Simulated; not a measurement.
Someone proposes this structure and relaxes it. CH8Si3 (intended: SMILES C1[SiH2][SiH2][SiH2]1), all coordinates scaled by 0.85.

```xyz
12

C      0.6057     0.3783     0.8713
Si     0.7346    -0.9838     0.0456
Si    -0.7162    -0.4472    -1.0302
Si    -0.6272     1.0509     0.1090
H      1.3848     0.9023     0.7850
H      0.3946     0.2088     1.7744
H      1.8051    -1.0390    -0.5969
H      0.4601    -1.9809     0.7471
H     -0.3800    -0.1856    -2.2051
H     -1.7407    -1.1386    -0.8453
H     -0.2880     2.0884    -0.4994
H     -1.6329     1.1464     0.8445
```
Charge 0, spin multiplicity 1.

Level of theory: PBE0/def2-TZVP, restricted as run.

After 9 energy evaluations the energy has fallen by 297.5 kcal/mol and the intended bonds are there. Against the start: No longer counted as bonds: Si2–Si4 (2.45 → 2.92 Å). The end point (C2v): first-order saddle, 86i cm⁻¹. The lowest imaginary mode moves mainly H5, H6, H12, H11, H7.
Pushed off the saddle, the structure relaxes by a further 1.08 kcal/mol and now the bonds are those of the previous point (now against before: another conformation, Si–C–Si–Si torsions 25° against 0°). The end point (Cs): minimum.

Final geometry:
```xyz
12

C      0.5089     0.3027     1.2176
Si     0.9931    -1.0502    -0.0234
Si    -0.9873    -0.6228    -1.2162
Si    -0.5918     1.3180     0.0504
H      1.3250     0.8335     1.7095
H     -0.1246    -0.1454     1.9911
H      2.1807    -0.6223    -0.8148
H      1.2773    -2.3899     0.5625
H     -1.0196    -0.5982    -2.7016
H     -2.1420    -1.4117    -0.7020
H      0.2340     2.2864    -0.7242
H     -1.7041     2.0649     0.7013
```

Bonds are judged by distance (1.2 times the sum of covalent radii, 1.32 for bridging hydrogen, 1.5 where pieces are held stiffly; atoms across a flat four-ring of two O, N, S or halogen bridges, and doubly bridged s-block atoms, are not joined).
